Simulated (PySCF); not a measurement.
FLi, charge -1, doublet, geometry from GFN2-xTB (such geometries of metal compounds can be far from the true shape) (a state made from the parent by changing its charge; the spin is typed, not shown lowest).

Input for PySCF:
```python
from pyscf import gto, scf, dft, solvent

mol = gto.M(
    atom='''
Li   -0.00000000   -0.00000000   -1.39755737
F     0.00000000    0.00000000    0.46585246
''',
    basis='cc-pvdz',
    charge=-1,
    spin=1,
    verbose=3,
)

mf = dft.UKS(mol)
mf.xc = 'b3lyp'
mf = mf.PCM()
mf.with_solvent.method = 'IEF-PCM'
mf.with_solvent.eps = 8.93
mf.with_solvent.vdw_scale = 1.4
mf.kernel()
```

Problem. What does this run give for the nuclear repulsion energy, total energy?

Solution. 
```json
{
 "nuclear_repulsion_energy": "7.6675 Eh",
 "total_energy": "-107.5016 Eh"
}
```

These values belong to the state on which the SCF converged, which isn't shown to be the lowest.
